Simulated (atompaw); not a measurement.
## LDA (PW92) PAW (atompaw) dataset for tin (Sn), scalar-relativistic all-electron reference.

- Element: Sn
- Generator: atompaw 4.2.0.5
- Type: PAW
- Functional: LDA (PW92)
- Relativity: scalar-relativistic
- Frozen core: [Kr] 4d10
- Valence charge: 4
- Reference configuration: 5s2 5p1.75 (charge +0.25)
- Partial waves: 5s (bound): rc 1.80 bohr; 5s channel at 1.3 Ry: rc 2.15 bohr; 5p (bound): rc 2.15 bohr; 5p channel at 2.8 Ry: rc 2.15 bohr
- Local potential: troulliermartins scheme with l = 2 at 1 Ry, radius 2.10 bohr
- Core correction: smooth core density matched at 1.85 bohr
- Augmentation charge: sinc compensation charge, radius 1.65 bohr; PAW radius 2.15 bohr; waves and projectors: modrrkj vanderbiltortho

All-electron outer shells of the reference configuration (LDA (PW92), scalar-relativistic, ld1.x):

| shell | level (eV) | outermost node (bohr) | outermost maximum (bohr) |
| --- | --- | --- | --- |
| 4d | -27.75 | 0.39 | 0.88 |
| 5s | -12.52 | 0.98 | 1.99 |
| 5p | -5.41 | 1.09 | 2.49 |

(1) Does this generation succeed?

Answers

(1) No. atompaw 4.2.0.5 stopped with "atompaw: The overlap operator has at least one negative eigenvalue!": the overlap operator built from these waves and projectors is not positive definite.

Timing: the atompaw run behind this lasted 2.8 s of wall time on one thread (processor not recorded).
